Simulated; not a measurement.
Ideal-gas functions of `C#C[SiH](F)Cl` at 500 K and 1 bar, from a frequency run at PBE0-D4/def2-TZVP.

Molar mass 108.57 g/mol, point group C1 (symmetry number 1), electronic degeneracy 1, moments of inertia 113.707, 221.925, 310.106 u Å². Harmonic wavenumbers (cm⁻¹, unscaled): 114, 162, 241, 336, 385, 557, 670, 745, 752, 823, 830, 927, 2174, 2298, 3463.

Use S(trans) = R[1.5 ln M + 2.5 ln T − 1.1517]; rotational temperatures θ = 24.2544 K / I; S(rot) = R[ln(√π/σ · √(T³/θAθBθC)) + 1.5]; for each mode x = 1.438777 ν̃/T, S = R[x/(eˣ − 1) − ln(1 − e⁻ˣ)] and H = RT x/(eˣ − 1); 1 cm⁻¹ = 0.0119627 kJ/mol; R = 8.31446 J/(mol·K).

Question: By hand: the entropy, in J/(mol·K).

Answer: Translation 178.1. Rotation: θ = 0.2133, 0.1093, 0.0782 K, giving 121.0. Vibration, mode by mode: 17.62, 14.74, 11.52, 8.91, 7.88, 5.23, 4.04, 3.40, 3.35, 2.85, 2.81, 2.25, 0.12, 0.09, 0.00, in all 84.8. Electronic 0.0. Sum 383.9 J/(mol·K).

Question: By hand: H − E and G − E in kJ/mol, counted from the electronic energy.

Answer: Zero-point energy ½ × 14477 × 0.0119627 = 86.6; thermal vibration 22.7; translation, rotation and pV give 4 RT = 16.6. H − E = 125.9 kJ/mol, and G − E = 125.9 − 500 × 383.9/1000 = -66.0 kJ/mol.

Vibration gives 22 % of the entropy, 17.6 J/(mol·K) of it from the mode under 150 cm⁻¹: soft modes count most, and the harmonic formula is weakest for them. The sum counts one conformer and one mirror image; others add a mixing term.

Wall times of runs on this molecule (7 atoms): PBE0-D4/def2-TZVP relaxation, 15 s; PBE0-D4/def2-TZVP vibrational analysis, 80 s. They ran on 2 threads (processor not recorded). The program was a development build.
